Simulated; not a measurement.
Ligand exchange: C2H3Cl2F + C3H4Cl2Si → CCl3F + C4H7ClSi

Species: C2H3Cl2F (1,1-dichloro-1-fluoroethane) `CC(F)(Cl)Cl`, singlet; C3H4Cl2Si `C#C[Si](C)(Cl)Cl`, singlet; CCl3F (trichlorofluoromethane) `FC(Cl)(Cl)Cl`, singlet; C4H7ClSi `C#C[Si](C)(C)Cl`, singlet. The partners trade CH3 for Cl: C–CH3 and Si–Cl bonds give way to C–Cl and Si–CH3.

Shapes, held fixed at every level: PBE0-D4/def2-TZVP. Programs: an electronic-structure code. Electronic energies: no zero-point or thermal term.

(1) Estimate ΔE of this reaction.

Results:

(1) The highest level, CCSD(T)/CBS estimate, gives ΔE = +161.5 kJ/mol; the levels span +158.3 to +179.1. The column of differences is taken from that level and isn't an error. No measured value is set beside it here. The CBS estimate extrapolates MP2 from def2-TZVPP and def2-QZVPP and adds CCSD(T) − MP2 in the triple-zeta set, cores frozen.

| level | kind | ΔE (kJ/mol) | less CCSD(T)/CBS estimate |
| --- | --- | --- | --- |
| HF/def2-TZVPP | Hartree–Fock | +179.1 | +17.6 |
| r2SCAN-D4/def2-TZVPP | meta-GGA | +158.3 | -3.2 |
| wB97M-V/def2-TZVPP | range-separated hybrid | +158.4 | -3.1 |
| wB97X-V/def2-TZVPP | range-separated hybrid | +159.2 | -2.3 |
| MP2/def2-TZVPP | perturbation theory | +164.6 | +3.1 |
| CCSD/def2-TZVPP | coupled cluster or CI | +164.5 | +3.0 |
| CCSD(T)/CBS estimate | coupled cluster or CI | +161.5 | 0.0 |

Run times: 19 of the runs behind this (inputs of 5 to 13 atoms) took 1.9 s to 3.5 min of wall time each (median 7 s), on 2 to 4 threads of various AMD EPYC, Arm Neoverse and Intel Xeon processors, plus one NVIDIA H100 GPU for 4 of the runs. The hosts and some GPUs were shared with other jobs. The program was a development build.
